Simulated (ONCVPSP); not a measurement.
Which change was made? (Fr, ONCV)

ONCVPSP 4.0.1 input, shortened (lines: element, Z, core and valence counts, functional; n l f; lmax; l rc ep ncon nbas qcut; lloc lpopt rc5 dvloc0; l nproj debl; icmod fcfact rcfact), LDA (Perdew-Zunger), fully relativistic:

```
  Fr 87.00   13    3        3      upf
    1    0    2.00
    2    0    2.00
    2    1    6.00
    3    0    2.00
    3    1    6.00
    3    2   10.00
    4    0    2.00
    4    1    6.00
    4    2   10.00
    4    3   14.00
    5    0    2.00
    5    1    6.00
    5    2   10.00
    6    0    2.00
    6    1    6.00
    7    0    1.00
    2
    0    3.25    0.00    3    8    3.30
    1    3.05    0.00    4    7    5.00
    2    3.35    0.37    3    7    2.80
    4    5    2.35   -1.00
    0    2    1.50
    1    2    2.10
    2    1    2.00
    0    0.00    0.00
```

Open shells are filled in proportion to 2j + 1.

In the d channel the program set the typed energies aside and used 0.050 Ha (j = l + 1/2; the other j can differ).

Cutoffs, loose and tight: the cutoffs (Ha) at which the residual kinetic energy of the hardest occupied pseudo-wave falls to 1 and 0.1 mHa per electron. They do not see the model core or the augmentation charge, which bear on the density cutoff. Test errors are all-electron minus pseudo excitation energies from the reference, over the configurations 6s2 6p6 7s0; 6s2 6p6 7s0.5; 6s2 6p6 7s0 7p1; 6s1 6p6 7s1; variants that change the core or the reference have their own tests.

The base gives: outcome: generated, projector energies reset by the program; cutoff, loose: 6.3 Ha; cutoff, tight: 8.2 Ha; bound ghosts: none; GHOST(+) flags above zero: s; largest test error (meV): -294.

**Question.** After one change the result is: outcome: generated, projector energies reset by the program; cutoff, loose: 8.5 Ha; cutoff, tight: 11 Ha; bound ghosts: none; GHOST(+) flags above zero: s, p3/2; largest test error (meV): -91. Which change was it?
A. s: qcut 4.8; p: qcut 7.2; d: qcut 4
B. s: qcut 2.8; p: qcut 4.2; d: qcut 2.4
C. s: qcut 4.6; p: qcut 7; d: qcut 3.9
D. s: qcut 2.4; p: qcut 3.7; d: qcut 2.1

**Answer.** A. The others give: s: qcut 2.4; p: qcut 3.7; d: qcut 2.1 → outcome: generated, projector energies reset by the program; cutoff, loose: 3.9 Ha; cutoff, tight: 5.6 Ha; bound ghosts: none; GHOST(+) flags above zero: s, p3/2; largest test error (meV): -259 | s: qcut 2.8; p: qcut 4.2; d: qcut 2.4 → outcome: generated, projector energies reset by the program; cutoff, loose: 4.7 Ha; cutoff, tight: 6.7 Ha; bound ghosts: none; GHOST(+) flags above zero: p3/2; largest test error (meV): -294 | s: qcut 4.6; p: qcut 7; d: qcut 3.9 → outcome: generated, projector energies reset by the program; cutoff, loose: 9.9 Ha; cutoff, tight: 12 Ha; bound ghosts: none; GHOST(+) flags above zero: p3/2; largest test error (meV): -183.

Run times: 5 timed runs behind this took 5.7 to 6.1 s of wall time each (median 6 s), on one thread (processor not recorded).
